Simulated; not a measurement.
Input:

Input:
```yaml
crystal:
  periodic: [false, false, false]
  atoms:
    - {symbol: C, position_ang: [2.66833323, 0.64000169, -0.50376979]}
    - {symbol: C, position_ang: [1.49614703, -0.14885321, 0.07224085]}
    - {symbol: C, position_ang: [0.16098951, 0.46573101, -0.34471914]}
    - {symbol: C, position_ang: [-1.06440459, -0.18465485, 0.12773369]}
    - {symbol: O, position_ang: [-0.94124666, -1.35798936, 0.61776455]}
    - {symbol: C, position_ang: [-2.38068428, 0.47285149, 0.06617746]}
    - {symbol: H, position_ang: [2.65923635, 1.67618312, -0.16075641]}
    - {symbol: H, position_ang: [2.64794578, 0.64338981, -1.59512356]}
    - {symbol: H, position_ang: [3.61173823, 0.19550606, -0.19064570]}
    - {symbol: H, position_ang: [1.53937031, -1.18639894, -0.26229280]}
    - {symbol: H, position_ang: [1.55355509, -0.16711335, 1.16287367]}
    - {symbol: H, position_ang: [0.05317962, 0.46418948, -1.44495238]}
    - {symbol: H, position_ang: [0.08462130, 1.53058405, -0.09115576]}
    - {symbol: H, position_ang: [-2.43942327, 1.15065539, -0.78458676]}
    - {symbol: H, position_ang: [-2.47171302, 1.09149905, 0.96999171]}
    - {symbol: H, position_ang: [-3.20865767, -0.23656138, 0.05249095]}
    - {symbol: H, position_ang: [-1.78216476, -1.76847534, 0.89606205]}
basis:
  gaussian:
    orbitals: 6-31G*
total_charge: 1
magnetization: {spin_polarized: false}
correlation: {method: ccsd_t, electrons: outside_noble_gas}
```

Predict the final energy.

-271.26395 Eh (CCSD(T)/6-31G*).

It need not be the lowest isomer of its formula.
